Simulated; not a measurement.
Basis sets compared for AlMe2(NH2) (C2H8AlN). The state is a singlet with charge 0. Geometry PBE-D4/def2-SVP. The program on 4 threads of Arm Neoverse V2 on a shared host; times are rough, and most runs start from earlier orbitals.

```tsv
atom	x (Å)	y (Å)	z (Å)
Al1	-0.070	-0.123	-0.117
C2	-0.304	1.791	-0.516
H3	-0.889	1.977	-1.440
H4	0.679	2.297	-0.636
H5	-0.821	2.314	0.318
C6	0.879	-0.783	1.477
H7	0.938	-1.891	1.523
H8	0.382	-0.438	2.410
H9	1.919	-0.391	1.516
N10	-0.753	-1.321	-1.260
H11	-1.268	-1.096	-2.114
H12	-0.691	-2.337	-1.159
```

Binding counts from free atoms (Al doublet, C triplet, H doublet, N quartet) in the same basis, without a counterpoise term.

| level | functions | energy (Eh) | HOMO (eV) | LUMO (eV) | binding per atom (eV) | wall time |
| --- | --- | --- | --- | --- | --- | --- |
| PBE-D4/def2-SVP | 100 | -377.7595 | -5.55 | -0.26 | 3.76 | 0.76 s |
| PBE-D4/def2-TZVP | 178 | -378.0048 | -5.77 | -0.45 | 3.76 | 1.2 s |
| r2SCAN-D4/def2-TZVP | 178 | -378.2154 | -6.05 | -0.05 | 3.72 | 2.4 s |
| PBE0-D4/def2-SVP | 100 | -377.8080 | -6.96 | 0.52 | 3.72 | 0.81 s |
| PBE0-D4/def2-TZVP | 178 | -378.0470 | -7.14 | 0.30 | 3.71 | 1.6 s |

Task: Estimate the rows for PBE-D4/def2-TZVPD, r2SCAN-D4/def2-TZVPD, PBE0-D4/def2-TZVPD.

Result: 
| level | functions | energy (Eh) | HOMO (eV) | LUMO (eV) | binding per atom (eV) | wall time |
| --- | --- | --- | --- | --- | --- | --- |
| PBE-D4/def2-TZVPD | 226 | -378.0069 | -5.85 | -0.93 | 3.76 | 1.8 s |
| r2SCAN-D4/def2-TZVPD | 226 | -378.2169 | -6.11 | -0.36 | 3.72 | 3.6 s |
| PBE0-D4/def2-TZVPD | 226 | -378.0487 | -7.20 | -0.33 | 3.71 | 2.3 s |
